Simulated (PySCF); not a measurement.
NO, charge -1, triplet, at a GFN2-xTB geometry (a state made from the parent by changing its charge; the spin is typed, not shown lowest); PySCF with DF-MP2/cc-pVDZ.

A correct input:

Here is a job for PySCF.
```python
from pyscf import gto, scf, mp

mol = gto.M(
    atom='''
N    -0.000000   -0.000000   -0.690493
O     0.000000    0.000000    0.604181
''',
    basis='cc-pvdz',
    charge=-1,
    spin=2,
    verbose=3,
)

mf = scf.UHF(mol)
mf = mf.density_fit(auxbasis='def2-universal-jkfit')
mf.kernel()

pt = mp.MP2(mf, frozen=2)
pt.kernel()
print('E(MP2) = %.10f' % pt.e_tot)
```

It converges to -129.52551 Eh.

Edit:
```diff
 pt.kernel()
-print('E(MP2) = %.10f' % pt.e_tot)
+print('E(MP2) = %.10f' % pt.e_corr)
```

Problem. What does the program do after this edit?

Solution. pt.e_corr was printed as the total energy. The run ends without an error and prints the correlation energy, -0.30760 Eh, under the name of the total, which is -129.52551 Eh.

Edit:
```diff
-pt = mp.MP2(mf, frozen=2)
+pt = mp.MP2(mf)
 pt.kernel()
```

Problem. Predict the outcome of the edited job.

Solution. frozen was left out, so core electrons are correlated in a valence basis. The run ends without an error, but with the wrong result: -129.52944 Eh against -129.52551 Eh for the correct input (-2.47 kcal/mol). Signs: MP2 correlation energy -0.3115 Eh in place of -0.3076 Eh.

Edit:
```diff
-pt = mp.MP2(mf, frozen=2)
+pt = mp.MP2(mf)
 pt.kernel()
+pt.frozen = 2
 print('E(MP2) = %.10f' % pt.e_tot)
```

Problem. What happens when this is run?

Solution. frozen was set behind kernel(). The run ends without an error, but with the wrong result: -129.52944 Eh against -129.52551 Eh for the correct input (-2.47 kcal/mol). Signs: MP2 correlation energy -0.3115 Eh in place of -0.3076 Eh.
